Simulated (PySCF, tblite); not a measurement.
Isomers of C6H10NP. Calculated harmonic vibrations of the isolated species, GFN2-xTB (tblite), most abundant isotopes, no scaling. Against measured fundamentals such values can be off by several per cent, at times by over 20. One conformer each.

Electronic energies: PBE0/pcSseg-1 single points on the GFN2-xTB geometries (PySCF, gas phase).

```csv
SMILES,"electronic energy, lowest = 0 (kcal/mol)"
C#CCP(N)C1CC1,63.3
CP(C)n1cccc1,0.0
CCn1cpc(C)c1,0.4
```

Problem. How do GFN2-xTB zero-point energies change the relative energies?

Solution. 
| SMILES | ZPE (kcal/mol) | of it from modes above 1550 cm⁻¹ | electronic (kcal/mol) | with ZPE, lowest = 0 (kcal/mol) | lowest mode (cm⁻¹) | rings |
| --- | --- | --- | --- | --- | --- | --- |
| CP(C)n1cccc1 | 90.8 | 46.1 | 0.0 | 0.0 | 42 | 1 |
| CCn1cpc(C)c1 | 92.8 | 43.3 | 0.4 | 2.4 | 21 | 1 |
| C#CCP(N)C1CC1 | 89.4 | 48.0 | 63.3 | 62.0 | 44 | 1 |

The zero-point energies span 3.4 kcal/mol, from `C#CCP(N)C1CC1` to `CCn1cpc(C)c1`. The order is unchanged.

Problem. And how do the electronic energies of GFN2-xTB itself compare?

Solution. `CP(C)n1cccc1` 0.0; `CCn1cpc(C)c1` 4.1; `C#CCP(N)C1CC1` 62.1 kcal/mol, lowest = 0. Against the energies above, taken from the same isomer `CP(C)n1cccc1`, the largest difference is 3.7 kcal/mol.

Run times: 3 of the runs behind this (PBE0/pcSseg-1 NMR shielding; inputs of 18 atoms) took 89 s to 2.1 min of wall time each, on one thread (processor not recorded).
